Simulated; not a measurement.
## A basis-limit estimate, worked out

An elementary step of CH$_{4}$BFO, closed shell (CH₄BFO ([CH3][O][BH][F]) → CH₃BO ([BH]1[CH2][O]1) + HF; bonds formed: B1–C4, F2–H5; bonds broken: B1–F2, C4–H5). “Start” is the structure reached by relaxing down from the saddle towards the reactants; PBE0-D4/def2-TZVP structures. The saddle:

```
atom    x (Å)    y (Å)    z (Å)
  B1  -0.3103  -0.7649   0.1893
  F2  -0.2120  -0.8027  -1.5306
  O3  -1.0876   0.2187   0.6866
  C4   0.2292   0.7447   0.3165
  H5   0.4112  -0.0837  -0.9823
  H6  -0.0368  -1.8590   0.5455
  H7   0.1338   1.5734  -0.3866
  H8   0.8726   0.9735   1.1615
```

Computed with an electronic-structure code (basis: def2-TZVPP and def2-QZVPP); correlated methods freeze the cores.

Energies in eV:

| quantity | saddle | start |
| --- | --- | --- |
| Hartree–Fock, triple zeta (X = 3) | -6509.26227 | -6514.10885 |
| Hartree–Fock, quadruple zeta (X = 4) | -6509.56345 | -6514.42011 |
| MP2 correlation, X = 3 | -21.61256 | -20.60006 |
| MP2 correlation, X = 4 | -23.28268 | -22.26558 |
| CCSD(T) correlation, X = 3 | -22.85097 | -21.93142 |

**Question.** Work out the barrier at the basis limit: extrapolate Hartree–Fock as E(X) = E∞ + A exp(−7.88 √X) and the MP2 correlation as E(X) = E∞ + B X^−2.97 (the exponents that Neese and Valeev fitted for def2-TZVPP and QZVPP), then add CCSD(T) − MP2 in triple zeta.

**Answer.** Each step is linear, so take the differences first (saddle − start): Hartree–Fock 4.84658 (X = 3) and 4.85666 (X = 4); MP2 correlation -1.01250 and -1.01710; CCSD(T) correlation -0.91955.
Two points give E∞ = E(4) + w [E(4) − E(3)], with w = 1/(exp(7.88 (2 − √3)) − 1) = 0.1377 for Hartree–Fock and w = 1/((4/3)^2.97 − 1) = 0.7407 for the correlation.
Hartree–Fock: 4.85666 + 0.1377 × 0.01008 = 4.8580 eV.
MP2 correlation: -1.01710 + 0.7407 × (-0.00460) = -1.0205 eV.
CCSD(T) − MP2: -0.91955 − (-1.01250) = 0.0929 eV.
Sum: 4.8580 + (-1.0205) + 0.0929 = 3.9304 eV, or 90.64 kcal/mol. Plain CCSD(T) in triple zeta gives 3.9270 eV, so the larger basis shifts the result by 0.0034 eV.

T1 diagnostic: at most 0.015.

Labels in which every atom is bracketed show which atoms are joined, not bond orders.

For scale, one of the runs: CCSD(T)/def2-TZVPP, 180 basis functions, launched by `dft run in.yaml --threads 2 --pin off --events-out ev --progress --plain --max-ram 4352MiB`. Time: 51 s of wall clock on 2 CPU threads; the host was shared. Peak host memory: 1.9 GiB.
